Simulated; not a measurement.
Results of a calculation; reference values are marked as such.
Po II, configuration [Hg] 6p3. Code: a radial shooting solver on a logarithmic mesh with Libxc functionals. Model: scalar-relativistic Kohn-Sham, PBE, spin-polarised, spherical densities, finite nucleus; open shells are filled with parallel spins first (spin-orbit coupling, left out, can overturn this in heavy ions); Fermi nuclear charge, rms radius 5.5628 fm.

Radial electron density D(r) = 4 pi r^2 rho(r):

r (bohr),D(r) (e/bohr),spin D(r)
0.00218,39.07,-0.000170
0.003027,56.80,-0.000175
0.004168,77.55,-0.0000436
0.005786,99.05,0.000495
0.007968,114.3,0.00198
0.01106,117.8,0.00561
0.01523,109.8,0.0126
0.02115,104.9,0.0236
0.02912,122.4,0.0330
0.04043,154.0,0.0275
0.05612,155.0,0.00199
0.07728,128.5,-0.00300
0.1073,138.3,0.0453
0.1477,147.1,0.0413
0.2051,97.56,-0.000612
0.2824,94.11,0.0994
0.3921,95.16,0.0306
0.54,48.45,0.0827
0.7496,29.28,0.285
1.032,21.03,-0.0546
1.433,9.601,0.419
1.973,4.392,1.46
2.739,1.946,1.29
3.803,0.4994,0.427
5.237,0.05906,0.0562
7.27,0.002038,0.00202

D(r) has 4 maxima, at r = 0.0101, 0.0482, 0.133, 0.340 bohr, and minima at 0.0198, 0.0851, 0.241 bohr, inside which lie 1.86, 10.92, 30.03 electrons.

The run behind this needed 0.33 s of wall time on one thread (processor not recorded).
